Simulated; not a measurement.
Spin polarisation of the 5f6 shell in Am3+. Start: [Rn] 5f(up 3, down 3); electrons of 5f are moved from spin down to spin up, other shells keep equal spins. Calculated with a radial shooting solver on a logarithmic mesh with Libxc functionals: non-relativistic Kohn-Sham, TPSS, spin-polarised, spherical densities, point nucleus; meta-GGA in the generalised Kohn-Sham scheme.

moment (Bohr magnetons),E - E(0) (eV),e(5f up) (eV),e(5f down) (eV),6p down minus up (eV),6s down minus up (eV),5d down minus up (eV)
0,0.000,-36.192,-36.192,0.000,0.000,0.000
1,-0.170,-36.520,-35.841,0.338,0.425,0.661
2,-0.679,-36.827,-35.468,0.677,0.851,1.323
3,-1.529,-37.112,-35.072,1.017,1.278,1.987
4,-2.720,-37.375,-34.651,1.359,1.706,2.653
5,-4.254,-37.617,-34.204,1.703,2.137,3.321
6,-6.134,-37.838,-33.730,2.051,2.570,3.994

At moment 6 the spin-polarisation energy is -6.134 eV and the 5f exchange splitting 4.108 eV, that is 0.685 eV per Bohr magneton; E = -I m^2/4 would give I = 0.682 eV.

Timing: 7 timed runs behind this took 0.27 to 0.31 s of wall time each (median 0.28 s), on one thread (processor not recorded).
